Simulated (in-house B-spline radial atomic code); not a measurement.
Settings and results of a run for the bohrium ion Bh⁺ (with a hole in an inner shell). Method: Dirac-Hartree-Fock, average of the jj configuration, Fermi nucleus of rms radius 5.97332 fm. Calculated with a B-spline radial code for spherical atoms.

In the input, a minus or plus after the letter marks the j = l - 1/2 or j = l + 1/2 subshell.

Command:
```bash
python run_scf.py task.json out
```
Settings (nuclear radius in fm, mass in u):
```
Z                107
configuration    1s2 2s2 2p6 3s2 3p6 3d10 4s2 4p6 4d10 4f-6 4f+7 5s2 5p6 5d10 5f14 6s2 6p6 6d5 7s2
hamiltonian      dirac
method           hf
spin_polarised   False
nucleus          fermi
rms_radius       5.97332
atomic_mass      270.13337
speed_of_light   137.035999084
```

Output (hartree, bohr):
```
 radial grid: 80 intervals, B-splines of order 8, outer radius 60 bohr

 iter        energy (Eh)    residual
    1      -41734.839674    3.36e+00
    2      -41740.057166    2.38e-01
    3      -41740.333191    9.94e-02
    4      -41740.363091    4.08e-02
    5      -41740.367128    7.61e-03
    6      -41740.367523    9.15e-04
    7      -41740.367533    7.13e-05
    8      -41740.367533    5.51e-05
    9      -41740.367533    8.23e-06
   10      -41740.367533    3.66e-07

 total energy                    -41740.36753
 kinetic                           56753.1802
 electron-nucleus                -112886.2007
 electron-electron                 14392.6530

 first-order corrections (not in the total)
   Gaunt                            74.0896
   retardation                      -7.6069
   frequency dependence             -2.0748
   self-energy                      68.2529
   Uehling                         -22.2117
   Wichmann-Kroll                    1.3636
   recoil                            0.0434

 orbital      occ     eigenvalue          <r>       <r^2>       <1/r>     <1/r^2>       r_max    small
 1s1/2      2.000     -6257.9934     0.010697 0.000165155     166.111     86968.6    0.005948  1.83e-01
 2s1/2      2.000     -1253.3262    0.0439315  0.00236542     43.7477     16217.9     0.03778  4.47e-02
 2p1/2      2.000     -1215.4160    0.0346048  0.00155953     43.9792     5658.53     0.02544  4.51e-02
 2p3/2      4.000      -906.8686    0.0470773  0.00270772      27.203      1023.7     0.03653  3.52e-02
 3s1/2      2.000      -336.4354     0.115641   0.0154914     15.5183     3937.74       0.108  1.56e-02
 3p1/2      2.000      -318.7733     0.107523   0.0136619     15.4777     1451.15     0.09885  1.57e-02
 3p3/2      4.000      -244.3349     0.129649   0.0196032     11.0318     268.362      0.1204  1.28e-02
 3d3/2      4.000      -217.3505     0.110972     0.01447     10.9087     151.331      0.0915  1.26e-02
 3d5/2      6.000      -203.9249     0.117114   0.0159875     10.1826     127.586      0.0969  1.20e-02
 4s1/2      2.000       -96.4130     0.248128   0.0696997     6.63318      1130.5       0.239  6.01e-03
 4p1/2      2.000       -88.0055     0.244257    0.068125      6.5382     415.626      0.2338  5.92e-03
 4p3/2      4.000       -66.8125     0.284141   0.0918136     5.05492     79.7192      0.2729  4.87e-03
 4d3/2      4.000       -53.7810     0.276207   0.0878986     4.88106     43.8215      0.2591  4.63e-03
 4d5/2      6.000       -50.0651     0.287368   0.0949078     4.61905     37.0452      0.2697  4.38e-03
 4f5/2      6.000       -33.0441     0.267006   0.0822984     4.39382     23.1305       0.222  4.02e-03
 4f7/2      7.000       -31.9648     0.274073   0.0869054     4.27816     21.8428      0.2269  3.89e-03
 5s1/2      2.000       -24.9919     0.497388    0.276732      3.0271     323.033      0.4796  2.17e-03
 5p1/2      2.000       -21.2697     0.508368    0.290404     2.91937      114.95      0.4861  2.06e-03
 5p3/2      4.000       -15.4319     0.587826    0.387826     2.35625     22.3438        0.56  1.65e-03
 5d3/2      4.000        -9.9286     0.629037    0.448769     2.14717     11.2964      0.5831  1.42e-03
 5d5/2      6.000        -9.0424     0.654825    0.486023     2.04047     9.52079      0.6057  1.32e-03
 5f5/2      6.000        -2.5594     0.788205    0.726923     1.64852     4.54648      0.6655  9.06e-04
 5f7/2      8.000        -2.3780       0.8072    0.765216     1.62088     4.41063      0.6812  8.94e-04
 6s1/2      2.000        -4.7209      1.05003     1.23171      1.3159     74.2189      0.9742  5.98e-04
 6p1/2      2.000        -3.3770      1.13328     1.44256     1.20666     23.9173       1.032  5.16e-04
 6p3/2      4.000        -2.2123      1.37214     2.11807    0.950734     4.16969       1.225  3.49e-04
 6d3/2      2.000        -0.7388      1.86426     4.02251    0.692803     1.37723       1.521  1.87e-04
 6d5/2      3.000        -0.6713      1.98802     4.57552    0.644426     1.09759       1.614  1.61e-04
 7s1/2      2.000        -0.6518       2.7074     8.24845     0.47215     9.51496       2.358  8.90e-05

 Slater integrals (Eh)
   F0(4f5/2,4f5/2)               3.392544
   F2(4f5/2,4f5/2)               1.779338
   F4(4f5/2,4f5/2)               1.156784
   F0(4f5/2,4f7/2)               3.349455
   F2(4f5/2,4f7/2)               1.757709
   F4(4f5/2,4f7/2)               1.142913
   G2(4f5/2,4f7/2)               1.731958
   G4(4f5/2,4f7/2)               1.126991
   G6(4f5/2,4f7/2)               0.823486
   F0(4f5/2,6d3/2)               0.658539
   F2(4f5/2,6d3/2)               0.059166
   G1(4f5/2,6d3/2)               0.011842
   G3(4f5/2,6d3/2)               0.013348
   F0(4f5/2,6d5/2)               0.617187
   F2(4f5/2,6d5/2)               0.050838
   F4(4f5/2,6d5/2)               0.019705
   G1(4f5/2,6d5/2)               0.010059
   G3(4f5/2,6d5/2)               0.011254
   G5(4f5/2,6d5/2)               0.009737
   F0(4f7/2,4f7/2)               3.308171
   F2(4f7/2,4f7/2)               1.738313
   F4(4f7/2,4f7/2)               1.130787
   F6(4f7/2,4f7/2)               0.826152
   F0(4f7/2,6d3/2)               0.657812
   (list cut)
```

Time taken, with all properties: 1.8 s on 1 thread of Arm Neoverse V2, on a shared host.

For the Dirac Hamiltonian the kinetic term is c α·p + (β - 1)c².
